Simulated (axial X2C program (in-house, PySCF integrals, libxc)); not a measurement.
AsAt⁺: from the spin-free to the two-component result

Computed with an axial X2C code built on PySCF integrals. Spin-free means the one-electron spin-free X2C Hamiltonian; two-component (2c) means X2C with spin–orbit coupling and atomic mean-field two-electron Coulomb and Gaunt terms, so the difference of the two also holds small scalar two-electron terms. Basis: At dyall-cv3z [12s14p10d5f1g], As dyall-cv3z [9s9p6d4f1g] (cores contracted in-house); Gaussian nuclei, density fitting, unrestricted open shells. Masses: At 209.987 u, As 74.922 u.

Spin-free state: M_S = 1/2, Λ = 1 (beyond evenly filled blocks: π+α); fragments At + As+.

```json
{"level": "PBE0", "Re (Å)": "2.456", "ωe (cm⁻¹)": "278.0", "De (eV)": "3.711", "μ (D)": "2.63"}
{"level": "TPSSh", "Re (Å)": "2.468", "ωe (cm⁻¹)": "271.0", "De (eV)": "3.828", "μ (D)": "2.49"}
```

Dipoles are positive if As is the positive end and refer to the centre of mass.

(1) Within this multiplet, which Ω should lie lowest by the rule for regular and inverted multiplets?

Two-component determinant lowest at the distance of the search:

Ω = 1/2 (⟨Sz⟩ = -0.49, ⟨Lz⟩ = 0.99 at PBE0); fragments At+ + As.

```tsv
level	Re (Å)	ωe (cm⁻¹)	μ (D)
PBE0	2.505	240.8	1.85
TPSSh	2.514	238.2	1.80
```

(2) From the two tables, how do the constants change at the PBE0 level (2c against spin-free)?

One determinant describes the state; a PBE0 search over occupations chose it and may have missed a lower one. Dissociation energies refer to the lowest single-determinant-based atoms at the same level and basis. De is not given where an atomic determinant may have missed its ground term or J level, or where the truncated virtual space spoils (T). Density functionals use the spin component along the axis (collinear). The functionals have no current-density term, which raises determinants with orbital currents, atoms included. The determinant is spin-polarised beyond a pure state at some levels (its spin-free form has ⟨S²⟩ too high), which makes Re and μ there less reliable.

Answers

(1) The open π shell holds one electron, so the multiplet is regular: Ω = Λ − 1/2 = 1/2. The PBE0 2c search agrees.

(2) At the PBE0 level Re rises by 0.049 Å and ωe goes down by 37.2 cm⁻¹.

Run times: 4 timed runs behind this (inputs of 2 atoms) took 7.4 to 15 s of wall time each, on one thread of Intel Xeon 6975P-C (Granite Rapids). The hosts were shared with other jobs, which can slow a run.
